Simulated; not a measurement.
Input (CCSD(T)/STO-3G):

Input:
```yaml
crystal:
  periodic: [false, false, false]
  atoms:
    - {symbol: C, position_ang: [-1.39021031, -0.64841379, 1.00566775]}
    - {symbol: C, position_ang: [-0.61698583, 0.42726344, 0.26481970]}
    - {symbol: F, position_ang: [-1.25630931, 0.71903126, -0.93264633]}
    - {symbol: C, position_ang: [0.82179664, -0.00549832, 0.03098808]}
    - {symbol: O, position_ang: [1.61717138, -0.09439175, 0.92946768]}
    - {symbol: O, position_ang: [1.09687490, -0.30006465, -1.24752609]}
    - {symbol: H, position_ang: [-1.44270428, -1.55691893, 0.40484790]}
    - {symbol: H, position_ang: [-0.89788714, -0.87332865, 1.95108082]}
    - {symbol: H, position_ang: [-2.40214268, -0.29721984, 1.20389170]}
    - {symbol: H, position_ang: [-0.57715098, 1.34961727, 0.84881318]}
    - {symbol: H, position_ang: [2.02669552, -0.57788799, -1.27920265]}
basis:
  gaussian:
    orbitals: STO-3G
magnetization: {spin_polarized: false}
correlation: {method: ccsd_t, electrons: outside_noble_gas}
```

Output:

```
Functional definition: HF
integrals: 0.01 GiB planned
507 factors; integrals over basis functions are off by at most 4.0e-5 eV
mean field: 0.11 GiB planned
mean field evaluation 1: about -9811.9996 eV, gradient 4.3e1 eV
mean field evaluation 2: about -9812.3031 eV, gradient 4.3e1 eV
mean field evaluation 4: about -9818.5868 eV, gradient 3.7e0 eV
mean field evaluation 8: about -9818.6705 eV, gradient 1.7e-1 eV
mean field evaluation 16: about -9818.3053 eV, gradient 1.8e0 eV
mean field -9818.67061761 eV, -360.8294898632 hartree, gradient 2.3e-6 eV, S^2 0.000000; 0 other end points of the search recorded, 0 dependent functions left out; unrestricted orbitals would lower it
6 core orbitals not correlated
reference -9818.67061761 eV, -360.8294898632 hartree; 18, 18 occupied and 11, 11 virtual orbitals, 507 factors
second order -7.22683189 eV of doubles, -0.00000000 eV of singles
coupled cluster: 0.07 GiB planned
cycle   1  -8.15449804 eV  change   -9.3e-1 eV  update   1.0e-1
cycle   2  -8.65978329 eV  change   -5.1e-1 eV  update   3.4e-2
cycle   3  -8.80767099 eV  change   -1.5e-1 eV  update   1.5e-2
cycle   4  -8.81797090 eV  change   -1.0e-2 eV  update   3.2e-3
cycle   5  -8.81766441 eV  change    3.1e-4 eV  update   9.8e-4
cycle   6  -8.81698675 eV  change    6.8e-4 eV  update   2.9e-4
cycle   7  -8.81688123 eV  change    1.1e-4 eV  update   1.1e-4
cycle   8  -8.81687006 eV  change    1.1e-5 eV  update   4.7e-5
cycle   9  -8.81686971 eV  change    3.6e-7 eV  update   1.4e-5
coupled cluster: 0.07 GiB planned
perturbative correction -0.22349378 eV, -0.0082132448 hartree
Total energy: -9827.71098109 eV, -361.1617170935 hartree
```
